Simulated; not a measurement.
`C=[CH][AlH2]` + `CCO` → `CC[O][AlH2]` + `C=C` at 298.15 K and 1 bar (ligand exchange at the Al–C bond).

Calculated with an electronic-structure code (gas phase, PBE0-D4/def2-TZVP geometries, no zero-point term in ΔE). CCSD(T)/CBS is the MP2 limit (def2-TZVPP, def2-QZVPP) plus CCSD(T) − MP2 in def2-TZVPP, frozen cores. This one scheme is used for every species. Each species was taken in one conformer, which may not be the lowest.

| species | CCSD(T)/CBS energy (Eh) | H − E (kJ/mol) | S (J/(mol·K)) |
| --- | --- | --- | --- |
| `C=[CH][AlH2]` | -321.08307 | 159.6 | 288.1 |
| `CCO` | -154.88256 | 224.2 | 269.4 |
| `CC[O][AlH2]` | -397.53493 | 239.4 | 328.7 |
| `C=C` | -78.48111 | 144.6 | 218.9 |

H − E and S are ideal-gas, rigid-rotor, harmonic terms from PBE0-D4/def2-TZVP, for one conformer and one mirror image of each species. 1 Eh = 2625.50 kJ/mol, R = 8.31446 J/(mol·K).

**Question.** By hand: ΔE, ΔH, ΔS and ΔG.

**Answer.** ΔE = (-397.53493) + (-78.48111) − (-321.08307) − (-154.88256) = -0.05041 Eh = -132.4 kJ/mol. Δ(H − E) = 239.4 + 144.6 − 159.6 − 224.2 = 0.2, so ΔH = -132.2 kJ/mol. ΔS = 328.7 + 218.9 − 288.1 − 269.4 = -9.9 J/(mol·K). ΔG = -132.2 − 298.15 × (-9.9)/1000 = -129.2 kJ/mol.

**Question.** By hand: the equilibrium constant, and the temperature at which ΔG would vanish if ΔH and ΔS stayed fixed.

**Answer.** log₁₀ K = −ΔG/(RT ln 10) = 22.6. ΔG = 0 at ΔH/ΔS = 13354 K, far beyond where these terms or the molecules hold.

The number of gas molecules stays the same, so ΔS is small and ΔH decides. A doubt of 5 kJ/mol in ΔE shifts log₁₀ K by 0.9 here. Other conformers and mirror images would add mixing entropy, several J/(mol·K) or more a flexible species. Modes under 60 cm⁻¹, often nearly free rotors, make the harmonic entropy too high. These are equilibria of isolated gas molecules and say nothing of rates. Largest T1 diagnostic: 0.012 (customary marks: 0.02 for closed shells, 0.045 for open ones).

Wall times of runs on species here (6 to 11 atoms): PBE0-D4/def2-TZVPP single point (4 runs), 0.5 to 3.9 s each; PBE0-D4/def2-TZVP relaxation (4 runs), 2.9 to 45 s each; MP2/def2-QZVPP single point (3 runs), 15 to 35 s each; PBE0-D4/def2-TZVP vibrational analysis (4 runs), 12 s to 3.3 min each. They ran on 2 threads of AMD EPYC 7R13 (where recorded). Some hosts were shared, so the times are rough. The program was a development build.
